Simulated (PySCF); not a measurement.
C₂H₆BN, neutral, multiplicity 1. Atoms are numbered in the order given.

```xyz
10

B      0.0000     0.0000     2.1746
H      1.0239     0.5911     2.4889
H     -1.0239     0.5911     2.4889
H      0.0000    -1.1823     2.4889
C      0.0000     0.0000    -2.0112
C      0.0000     0.0000    -0.5510
N      0.0000     0.0000     0.5963
H      0.8969     0.5178    -2.3803
H     -0.8969     0.5178    -2.3803
H      0.0000    -1.0356    -2.3803
```
Charge 0, spin multiplicity 1.

The structure is a stationary point at ωB97X-D3(BJ)/def2-SVP.

These are PBE0/def2-TZVP (PySCF) values and carry that method's errors.

Isolated molecule, no solvent.

### Question
Estimate the frontier levels, gap, dipole moment and polarisability. (Estimate from the structure and the level; the computed values follow.)

### Answer

```
Property                                                                                                       Result
---------------------------------------------------------------------------------------------  ----------------------
highest occupied level                                                                                       -7.69 eV
lowest empty level                                                                                           -0.37 eV
orbital gap                                                                                                   7.32 eV
dipole moment                                                                                                  7.36 D
quadrupole, principal values (traceless, Buckingham form, about the centre of nuclear charge)   -3.15, 1.58, 1.58 D·Å
mean static polarisability                                                                       52.0 bohr³ (7.71 Å³)
polarisability, principal values                                                               39.2, 39.2, 77.7 bohr³
```
